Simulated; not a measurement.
Results of a calculation; reference values are marked as such.
Mn6+, configuration [Ne] 3s1 3p6 3d(3/2: 2, 5/2: 0) (not the ground configuration).

Code: a radial shooting solver on a logarithmic mesh with Libxc functionals. Model: Dirac Kohn-Sham, BLYP, spin-unpolarised, spherical densities, finite nucleus; Fermi nuclear charge, rms radius 3.7057 fm.

Energy parts (hartree):
part                       energy
total                 -1145.54116
kinetic                1160.49757
electron-nucleus      -2658.37629
Hartree                 401.13168
exchange-correlation    -48.79413

Orbitals (lengths in bohr, moments of r in powers of bohr; <r^-3> diverges for s and p1/2):
\begin{tabular}{lrrrrrr}
orbital & occ. & eigenvalue (hartree) & <r> & <r^4> & <r^-3> & small-component weight \\ \hline
1s1/2 & 2 & -240.5968 & 0.06090 & 0.00006398 & - & 8.07e-03 \\
2s1/2 & 2 & -31.61160 & 0.2790 & 0.01478 & - & 1.47e-03 \\
2p1/2 & 2 & -27.69917 & 0.2448 & 0.01110 & - & 1.45e-03 \\
2p3/2 & 4 & -27.31497 & 0.2477 & 0.01155 & 409.9 & 1.43e-03 \\
3s1/2 & 1 & -6.98199 & 0.8072 & 0.8617 & - & 3.55e-04 \\
3p1/2 & 2 & -5.82811 & 0.8265 & 1.026 & - & 3.25e-04 \\
3p3/2 & 4 & -5.77245 & 0.8332 & 1.057 & 59.77 & 3.21e-04 \\
3d3/2 & 2 & -3.92822 & 0.8583 & 1.487 & 6.660 & 2.52e-04 \\
3d5/2 & 0 & -3.92081 & 0.8602 & 1.498 & 6.571 & 2.51e-04 \\
\end{tabular}

The highest occupied level is 3d3/2 at -106.89 eV. The electron density at the nucleus is 1.31e+04 e/bohr^3. The density falls to 0.001 e/bohr^3 at r = 2.24 bohr.

The run behind this took 0.05 s (wall time) on one thread (processor not recorded).
